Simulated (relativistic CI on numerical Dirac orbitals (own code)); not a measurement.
Radial parameters of Mc91+

Computed by Dirac-Coulomb-Breit CI, orbitals from a KLI potential per configuration, model QED (radiative potential, 1s self-energy scaled to tabulated hydrogen-like ionisation energies up to Z = 110 and extrapolated), unscaled Slater integrals (own radial code, finite nucleus).

Slater integrals F^k, G^k are unscaled and averaged over j, outside the closed core [Ne]; ζ comes from projecting the Hamiltonian with its Breit term on Σ l·s of the shell.

- 3s²3p⁶3d⁶: F^2(3d,3d) = 1.0257e+06, F^4(3d,3d) = 661850, ζ(3d) = 1.7966e+06 cm⁻¹; <r>(3d) = 0.09916, <r^2>(3d) = 0.01141 (bohr units).
- 3s²3p⁵3d⁷: ζ(3p) = 1.7669e+07, F^2(3d,3d) = 1.0252e+06, F^4(3d,3d) = 661490, F^2(3p,3d) = 905710, G^1(3p,3d) = 974180, G^3(3p,3d) = 642100, ζ(3d) = 1.79e+06 cm⁻¹; <r>(3p) = 0.1056, <r^2>(3p) = 0.01317, <r>(3d) = 0.0992, <r^2>(3d) = 0.01142 (bohr units).
- 3s²3p⁴3d⁸: F^2(3p,3p) = 878250, ζ(3p) = 1.7674e+07, F^2(3d,3d) = 1.0246e+06, F^4(3d,3d) = 661110, F^2(3p,3d) = 905490, G^1(3p,3d) = 974280, G^3(3p,3d) = 642060, ζ(3d) = 1.7833e+06 cm⁻¹; <r>(3p) = 0.1056, <r^2>(3p) = 0.01318, <r>(3d) = 0.09925, <r^2>(3d) = 0.01143 (bohr units).

**Question.** Give the Racah parameters of the d shell in 3s²3p⁶3d⁶.

**Answer.** B = F²/49 − 5F⁴/441 = 13429 cm⁻¹ and C = 35F⁴/441 = 52527 cm⁻¹.

Averages of the first 10 configurations, taken without configuration mixing, which lowers the lowest level and can move excited configurations by several eV; other configurations of the list can lie among them:

```tsv
Configuration	Parity	States	Average energy above the lowest level (eV)
3s²3p⁶3d⁶	even	210	906.9
3s²3p⁵3d⁷	odd	720	2960.4
3s²3p⁴3d⁸	even	675	5028.7
3s3p⁶3d⁷	even	240	5613.9
3p⁶3d⁸	even	45	10342.2
3s²3p⁶3d⁵4s	even	504	5556.6
3s3p⁵3d⁸	odd	540	7664.5
3s²3p⁶3d⁵4p	odd	1512	6572.3
3s²3p⁶3d⁵4d	even	2520	7373.5
3s²3p⁴3d⁷4s	even	3600	9651.0
```

Time and hardware: the run behind this took 1.2 s of wall time on one thread (processor not recorded).
